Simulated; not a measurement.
GeH10Si3, SMILES `[SiH3][SiH2][GeH2][SiH3]`. The species carries charge 0 and has multiplicity 1.

Z-matrix (Å, degrees):
```
Si
Si 1 2.337
H 1 1.488 2 109.5
H 1 1.488 2 111.6 3 120.4
H 1 1.488 2 109.7 3 -118.9
Ge 2 2.381 1 109.5 3 61.2
H 2 1.489 1 110.2 3 -177.3
H 2 1.490 1 109.6 3 -58.3
Si 6 2.379 2 110.3 1 -56.9
H 6 1.541 2 110.4 1 -178.7
H 6 1.541 2 109.1 1 63.2
H 9 1.487 6 109.7 2 -57.3
H 9 1.487 6 111.2 2 -177.8
H 9 1.487 6 109.5 2 61.9
```

**Question.** What are the harmonic wavenumbers in cm⁻¹ at PBE0-D4/def2-TZVP (finite differences of forces, unscaled)? (An estimate is asked.)

**Answer.** Computed: 23, 70, 75, 101, 109, 298, 325, 337, 363, 439, 443, 461, 523, 545, 632, 656, 685, 724, 851, 872, 881, 919, 937, 939, 939, 942, 2124, 2131, 2201, 2211, 2213, 2217, 2225, 2226, 2230, 2231.

**Question.** Is this a minimum?

**Answer.** Yes, all 36 modes are real.

**Question.** Give the ideal-gas thermochemistry at 298.15 K and 1 bar (rigid rotor, harmonic oscillator; point group C1, symmetry number 1).

**Answer.** Zero-point energy 215.9 kJ/mol; H(298) − E = 245.7 kJ/mol; entropy 430.7 J/(mol·K), of which translation 172.7, rotation 122.7, vibration 135.3; G(298) − E = 117.3 kJ/mol. Modes under 100 cm⁻¹ are hindered rotations or soft bends, so the harmonic entropy is rough.

**Question.** Rotational constants (cm⁻¹)?

**Answer.** 0.08656, 0.03524, 0.02775.

Wall-clock times of runs on this molecule (14 atoms): PBE0-D4/def2-TZVP relaxation, 55 s; PBE0-D4/def2-TZVP vibrational analysis, 5 min. They ran on 4 threads of Arm Neoverse V2. The hosts were shared with other jobs. The program was a development build.
